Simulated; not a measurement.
All-electron atom: Np77+ in [Ne] 3s2 3p4.

All-electron calculation, scalar-relativistic Kohn-Sham, LDA (Slater exchange, VWN5 correlation), spin-polarised, spherical densities, finite nucleus; open shells are filled with parallel spins first (spin-orbit coupling, left out, can overturn this in heavy ions); Fermi nuclear charge, rms radius 5.7436 fm. Program: a radial shooting solver on a logarithmic mesh with Libxc functionals.

Energy parts (Ry):
total: -42101.3239
kinetic: 51973.7286
electron-nucleus: -97095.7566
Hartree: 3442.3921
exchange-correlation: -421.6880

Orbitals (lengths in bohr, moments of r in powers of bohr; <r^-3> diverges for s and p1/2):
| orbital | occ. | eigenvalue (Ry) | <r^-3> | <r^2> |
|---|---|---|---|---|
| 1s up | 1 | -9262.207 | - | 0.0002542 |
| 1s down | 1 | -9261.397 | - | 0.0002541 |
| 2s up | 1 | -2144.045 | - | 0.003724 |
| 2s down | 1 | -2143.384 | - | 0.003722 |
| 2p up | 3 | -1864.652 | 50730 | 0.003318 |
| 2p down | 3 | -1863.829 | 50730 | 0.003317 |
| 3s up | 1 | -854.4517 | - | 0.02140 |
| 3s down | 1 | -852.5285 | - | 0.02142 |
| 3p up | 3 | -774.1886 | 14570 | 0.02216 |
| 3p down | 1 | -772.2746 | 14560 | 0.02218 |

The highest occupied level is 3p down at -10507.3 eV. The electron density at the nucleus is 7.408e+06 e/bohr^3 (large components only). For comparison, the ionisation energy in NIST's Atomic Spectra Database is 10300 eV (theoretical). In exact Kohn-Sham theory the highest level is minus the ionisation energy; the functional's error, spin-orbit coupling or QED terms that a run lacks, the filling of open shells and the uncertainty of a tabulated value can all part the two. Spin moment in Bohr magnetons: 2.

Timing: the calculation behind this needed 0.11 s (wall time) on one thread (processor not recorded).
